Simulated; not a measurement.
Reactions of ClFGeH7NSi2 (`[F][GeH]([Cl])[N]([SiH3])[SiH3]`).

Gas-phase electronic energies from the program, PBE0-D4/def2-TZVP geometries. CCSD(T)/CBS adds triple-zeta CCSD(T) − MP2 to the extrapolated MP2 energy (def2 sets, frozen cores). This one scheme is used for every species, atoms too. DFT in def2-TZVPP. B3LYP here is the variant with VWN-RPA as its local correlation; programs differ in this. Open shells (•) are unrestricted, without spin–orbit coupling. Spin–orbit coupling would lower the free atoms: a little for Cl, F, Si; clearly for Ge. Bonds to Br, Ge are less sure, by a few kJ/mol each and by 10 to 20 or more in all where they break to atoms, as the def2 sets lack core-valence functions. Scalar relativity is left out up to krypton. Each species was taken in one conformer, which may not be the lowest.

| reaction | B3LYP-D4 (kJ/mol) | CCSD(T)/CBS(def2) (kJ/mol) |
| --- | --- | --- |
| `[F][GeH]([Cl])[N]([SiH3])[SiH3]` + NH₃ → `[NH2][GeH]([F])[Cl]` + `[SiH3]N[SiH3]` | 12 | 16 |
| `[F][GeH]([Cl])[N]([SiH3])[SiH3]` + `N=C=O` → `O=C=[N][GeH]([F])[Cl]` + `[SiH3]N[SiH3]` | -14 | -10 |
| `[F][GeH]([Cl])[N]([SiH3])[SiH3]` + HBr → `[F][GeH]([Cl])[Br]` + `[SiH3]N[SiH3]` | -46 | -37 |
| `[F][GeH]([Cl])[N]([SiH3])[SiH3]` → Cl• + F• + Ge• + 7 H• + N• + 2 Si• | 4094 | 4134 |
| `[F][GeH]([Cl])[N]([SiH3])[SiH3]` + `CC` → `C[CH2][GeH]([F])[Cl]` + `[SiH3]N[SiH3]` | 37 | 37 |
| `[F][GeH]([Cl])[N]([SiH3])[SiH3]` → `[F][Ge][Cl]` + `[SiH3]N[SiH3]` | 51 | 78 |
| `[F][GeH]([Cl])[N]([SiH3])[SiH3]` → HCl + `[F][Ge][N]([SiH3])[SiH3]` | 96 | 112 |
| `[F][GeH]([Cl])[N]([SiH3])[SiH3]` + H–F → `[F][GeH]([F])[Cl]` + `[SiH3]N[SiH3]` | -34 | -21 |
| `[F][GeH]([Cl])[N]([SiH3])[SiH3]` + CH₃OH → `C[O][GeH]([F])[Cl]` + `[SiH3]N[SiH3]` | -7 | -2 |

Largest T1 diagnostic: 0.018, for `N=C=O`.

Wall times of runs on species here (2 to 13 atoms): PBE0-D4/def2-TZVPP single point (17 runs), 0.15 to 29 s each on 2 to 8 threads, plus one NVIDIA H100 GPU for one of the runs; PBE0-D4/def2-TZVP vibrational analysis (16 runs), 1.2 s to 5.3 min each on 2 to 8 threads, plus one NVIDIA H100 GPU for one of the runs. They ran on various AMD EPYC and Arm Neoverse processors (where recorded). Some hosts and some GPUs were shared, so the times are rough. The program was a development build.
